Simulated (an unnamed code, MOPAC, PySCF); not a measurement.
Positional isomers: silole formyl+trifluoromethyl. Gas-phase values, no solvent. One relaxed conformer stands for each flexible species; it need not be the lowest. Strings in code marks are SMILES.

Quantity: electronic energy of isomers of C6H5F3OSi relative to `O=CC1=C[SiH2]C(C(F)(F)F)=C1` (O–C–C–C torsion 180°), in eV. The restricted reference of `O=CC1=C(C(F)(F)F)C=C[SiH2]1`, `O=CC1=C(C(F)(F)F)[SiH2]C=C1`, `O=CC1=CC(C(F)(F)F)=C[SiH2]1`, `O=CC1=CC=C(C(F)(F)F)[SiH2]1`, `O=CC1=CC=C[Si@@H]1C(F)(F)F`, `O=CC1=C[SiH2]C(C(F)(F)F)=C1`, `O=CC1=C[SiH2]C=C1C(F)(F)F`, `O=CC1=C[Si@@H](C(F)(F)F)C=C1`, `O=C[Si@@H]1C=CC(C(F)(F)F)=C1`, `O=C[Si@@H]1C=CC=C1C(F)(F)F` and `O=C[Si]1(C(F)(F)F)C=CC=C1` is unstable towards unrestricted orbitals. Semi-empirical values (MOPAC) are differences of heats of formation.

Level 1: frozen-core MP2/cc-pVDZ // B3LYP-D3(BJ)/def2-SVP (unnamed code)
Level 2: HF/6-31G* // B3LYP-D3(BJ)/def2-SVP (PySCF)
Level 3: HF/cc-pVDZ // B3LYP-D3(BJ)/def2-SVP (unnamed code)
Level 4: PM3 // B3LYP-D3(BJ)/def2-SVP (MOPAC)

```
species                                                 level 2  level 3  level 4
------------------------------------------------------  -------  -------  -------
`O=CC1=C[SiH2]C=C1C(F)(F)F` (O–C–C–C torsion 0°)          0.272    0.276    0.174
`O=CC1=C[Si@@H](C(F)(F)F)C=C1` (O–C–C–C torsion 180°)     0.281    0.327    0.003
`O=CC1=CC(C(F)(F)F)=C[SiH2]1` (O–C–C–Si torsion 0°)       0.014    0.026   -0.022
`O=CC1=CC=C(C(F)(F)F)[SiH2]1` (O–C–C–Si torsion 180°)     0.087    0.104   -0.029
`O=CC1=CC=C[Si@@H]1C(F)(F)F` (O–C–C–Si torsion 1°)        0.244    0.309   -0.033
`O=C[Si@@H]1C=CC(C(F)(F)F)=C1` (O–C–Si–C torsion 129°)     0.47     0.52   -0.152
`O=C[Si@@H]1C=CC=C1C(F)(F)F` (O–C–Si–C torsion 113°)      0.401     0.46   -0.198
`O=CC1=C(C(F)(F)F)[SiH2]C=C1` (O–C–C–C torsion 180°)      0.209    0.215    0.108
`O=CC1=C(C(F)(F)F)C=C[SiH2]1` (O–C–C–Si torsion 0°)       0.233    0.243    0.175
`O=C[Si]1(C(F)(F)F)C=CC=C1` (O–C–Si–C torsion 175°)        0.71     0.82   -0.196
```

### Question
What does level 1 give for each?

### Answer

- `O=CC1=C[SiH2]C=C1C(F)(F)F` (O–C–C–C torsion 0°): 0.177
- `O=CC1=C[Si@@H](C(F)(F)F)C=C1` (O–C–C–C torsion 180°): 0.329
- `O=CC1=CC(C(F)(F)F)=C[SiH2]1` (O–C–C–Si torsion 0°): 0.003
- `O=CC1=CC=C(C(F)(F)F)[SiH2]1` (O–C–C–Si torsion 180°): 0.065
- `O=CC1=CC=C[Si@@H]1C(F)(F)F` (O–C–C–Si torsion 1°): 0.300
- `O=C[Si@@H]1C=CC(C(F)(F)F)=C1` (O–C–Si–C torsion 129°): 0.50
- `O=C[Si@@H]1C=CC=C1C(F)(F)F` (O–C–Si–C torsion 113°): 0.45
- `O=CC1=C(C(F)(F)F)[SiH2]C=C1` (O–C–C–C torsion 180°): 0.114
- `O=CC1=C(C(F)(F)F)C=C[SiH2]1` (O–C–C–Si torsion 0°): 0.122
- `O=C[Si]1(C(F)(F)F)C=CC=C1` (O–C–Si–C torsion 175°): 0.81
